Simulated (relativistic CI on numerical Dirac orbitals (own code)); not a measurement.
## Radial parameters of Rf⁹⁰⁺

These numbers are calculated, not measured: Dirac-Coulomb-Breit CI, KLI orbitals optimised for each configuration, model QED (radiative potential, 1s self-energy scaled to tabulated hydrogen-like ionisation energies), unscaled Slater integrals (own radial code, finite nucleus).

Slater integrals F^k, G^k are unscaled and averaged over j, outside the closed core [Ne]; ζ comes from projecting the Hamiltonian with its Breit term on Σ l·s of the shell.

- 3s2.3p2: F^2(3p,3p) = 806000, ζ(3p) = 1.0712e+07 cm⁻¹; <r>(3p) = 0.1172, <r^2>(3p) = 0.01611 (bohr units).
- 3s2.3p.3d: ζ(3p) = 1.0712e+07, F^2(3p,3d) = 825410, G^1(3p,3d) = 862340, G^3(3p,3d) = 577930, ζ(3d) = 1.2523e+06 cm⁻¹; <r>(3p) = 0.1172, <r^2>(3p) = 0.01612, <r>(3d) = 0.107, <r^2>(3d) = 0.01321 (bohr units).
- 3s.3p3: F^2(3p,3p) = 805910, G^1(3s,3p) = 1.0516e+06, ζ(3p) = 1.0715e+07 cm⁻¹; <r>(3s) = 0.1142, <r^2>(3s) = 0.01506, <r>(3p) = 0.1172, <r^2>(3p) = 0.01611 (bohr units).

Averages of the first 10 configurations, taken without configuration mixing, which lowers the lowest level and can move excited configurations by several eV; other configurations of the list can lie among them:

```
Configuration  Parity  States  Average energy above the lowest level (eV)
      3s2.3p2    even      15                                      2647.6
    3s2.3p.3d     odd      60                                      3898.7
       3s.3p3     odd      40                                      4286.3
      3s2.3d2    even      45                                      5163.6
          3p4    even      15                                      5962.2
    3s.3p2.3d    even     300                                      5521.3
      3p2.3d2    even     675                                      8413.8
    3s.3p.3d2     odd     540                                      6770.1
       3p3.3d     odd     200                                      7181.1
    3s2.3d.4s    even      20                                      9815.5
```

Timing: the calculation behind this took 1.2 s on one thread (processor not recorded).
